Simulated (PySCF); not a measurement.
A side-by-side comparison of computed properties.

First species: Nb(NMe)(OH)3, CH6NNbO3 (singlet state).
Bonds: Nb1–N2, Nb1–O7, Nb1–O9, Nb1–O11, N2–C3. Hydrogens: H4, H5, H6 on C3; H8 on O7; H10 on O9; H12 on O11.

Second species: SnEt2(NCO)2, C₆H₁₀N₂O₂Sn.
Bonds: Sn1–C2, Sn1–C9, Sn1–N16, Sn1–N19, C2–C3, C9–C10, N16–C17, C17–O18, N19–C20, C20–O21. Hydrogens: H4, H5 on C2; H6, H7, H8 on C3; H11, H12 on C9; H13, H14, H15 on C10.

Levels: PBE0/def2-SVPD for HOMO energy, LUMO energy, HOMO–LUMO gap and static isotropic polarisability; TDDFT PBE0/def2-SVPD for lowest singlet excitation; TDA PBE0/def2-SVPD for lowest triplet excitation (Tamm–Dancoff). Geometries: PBE0-D3(BJ)/def2-SVP. All species are isolated and taken at one optimised geometry (atoms past krypton carry core potentials, spin–orbit coupling is left out); the electronic structure was computed with PySCF and density fitting.

(1) Which of the two has the higher HOMO–LUMO gap, and by how much?

(2) Which has the higher LUMO energy?

(3) Which of the two has the higher HOMO energy, and by how much?

(4) Which has the higher S1 energy?

(5) Which has the higher T1 energy?

(6) Which of the two has the higher static isotropic polarisability, and by how much?

Answers

(1) The second: 7.37 eV against 6.72 eV, a difference of 0.65 eV.

(2) The first: -0.44 eV against -0.53 eV, a difference of 0.09 eV.

(3) The first: -7.16 eV against -7.90 eV, a difference of 0.74 eV.

(4) The second: 6.30 eV against 4.99 eV, a difference of 1.31 eV.

(5) The second: 5.62 eV against 4.31 eV, a difference of 1.31 eV.

(6) The second: 127.6 au against 76.6 au, a difference of 51.0 au.

On the first: No computed singlet falls in the visible range (750 to 380 nm, 1.65 to 3.26 eV); S1 lies 1.73 eV above its blue end. The principal polarisabilities are 66.7, 68.9 and 94.3 au; their mean is the isotropic value. Atoms past krypton carry effective core potentials; spin–orbit coupling is left out.

On the second: In wavenumbers S1 is 50800 cm⁻¹ (1 eV = 8065.54 cm⁻¹). S1 lies 1.07 eV below the HOMO–LUMO gap; its leading configuration is HOMO→LUMO+1, weight 0.92. Atoms past krypton carry effective core potentials; spin–orbit coupling is left out.

Run times: of two timed runs behind this (TDDFT PBE0/def2-SVPD; inputs of 12 to 21 atoms), the shorter took 1.8 min of wall time and the longer 4.7 min, on one thread of Arm Neoverse N1 or Arm Neoverse V1. The hosts were shared, so the times are rough.
